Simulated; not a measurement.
The numbers below are computed, except where a source is named.
Species: Ac V. Configuration: [Hg] 6p5. Level of theory: scalar-relativistic Kohn-Sham, SCAN, spin-unpolarised, spherical densities, finite nucleus; meta-GGA in the generalised Kohn-Sham scheme; Fermi nuclear charge, rms radius 5.6697 fm (a radial shooting solver on a logarithmic mesh with Libxc functionals).

X-ray form factor f0, the Fourier transform of the density (f0(0) = 85):

sin(theta)/lambda (1/angstrom),f0 (electrons)
0.05,84.158
0.1,81.804
0.15,78.375
0.2,74.399
0.25,70.324
0.3,66.426
0.4,59.519
0.5,53.651
0.6,48.536
0.8,40.172
1,33.852
1.25,27.740
1.5,22.940
2,16.777

Run time: the calculation behind this needed 0.33 s (wall time) on one thread (processor not recorded).
